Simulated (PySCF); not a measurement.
**U⁶¹⁺: ionisation energy**

U⁶¹⁺ [Ar] 3d10 4s2 4p1 [4p1/2^1, M_J = 1/2] → U⁶²⁺ [Ar] 3d10 4s2, as a difference of total energies. Calculation: PySCF 2.14, in an uncontracted even-tempered set (16 s from 11 bohr⁻², ratio 2.8; 14 p from 14 bohr⁻², ratio 2.8; 8 d from 25 bohr⁻², ratio 2.8; 4 f from 57 bohr⁻², ratio 3); the two-component X2C-1e Hamiltonian. Correlated levels: [Ne] frozen; the 78 highest virtual spinors dropped. "Screened" scales the spin-orbit matrix elements by Boettger's factors to mimic the two-electron term; Breit and QED terms are absent.

```json
{"method": "GHF (spin-free)", "ionisation energy (eV)": "4059.1"}
{"method": "GMP2 (spin-free)", "ionisation energy (eV)": "4060.0"}
{"method": "GHF (screened spin-orbit)", "ionisation energy (eV)": "4287.2"}
{"method": "GMP2 (screened spin-orbit)", "ionisation energy (eV)": "4287.8"}
```

Breit and QED terms and the two-electron picture change are absent.

The spin-free rows lack the spin-orbit shift.

For comparison: 4299 ± 12 eV (theoretical estimate listed by NIST; NIST Atomic Spectra Database, ionization energies).
